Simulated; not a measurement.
Basis sets compared for trans-FeH2(CO)4 (C₄H₂FeO₄). The state is a singlet with charge 0. Geometry B3LYP-D4/def2-SVP. The program on 4 threads of Arm Neoverse V1 on a shared host; times are rough, and most runs start from earlier orbitals.

```xyz
11

C    -1.4927    0.3652   -0.9390
C     1.2307   -1.1428    0.6505
C     1.0910    0.6014   -1.2995
C    -0.8296    0.1757    1.5891
Fe   -0.0003   -0.0004    0.0002
O    -2.4448    0.5142   -1.5522
O     1.9688   -1.9301    1.0250
O     1.7944    1.0540   -2.0775
O    -1.3174    0.3636    2.6047
H    -0.4617   -1.3713   -0.5101
H     0.4616    1.3707    0.5087
```

No other spin state of charge 0 was run. Another isomer (singlet) lies 0.34 eV lower at PBE0-D4/def2-TZVP; other spin states weren't run for this one.

Binding counts from free atoms (C triplet, Fe quintet, O triplet, H doublet) in the same basis, without a counterpoise term.

| level | functions | energy (Eh) | HOMO (eV) | LUMO (eV) | binding per atom (eV) | wall time |
| --- | --- | --- | --- | --- | --- | --- |
| PBE-D4/def2-SVP | 153 | -1717.1258 | -6.58 | -1.96 | 5.54 | 2 s |
| PBE0-D4/def2-SVP | 153 | -1717.0367 | -8.13 | -1.02 | 5.03 | 2.9 s |

**Question.** Estimate the rows for PBE-D4/def2-TZVP (with forces), PBE0-D4/def2-TZVP.

**Answer.** 
| level | functions | energy (Eh) | HOMO (eV) | LUMO (eV) | binding per atom (eV) | wall time |
| --- | --- | --- | --- | --- | --- | --- |
| PBE-D4/def2-TZVP (with forces) | 305 | -1717.8352 | -6.80 | -2.12 | 5.43 | 6 s |
| PBE0-D4/def2-TZVP | 305 | -1717.7442 | -8.28 | -1.10 | 4.97 | 10 s |
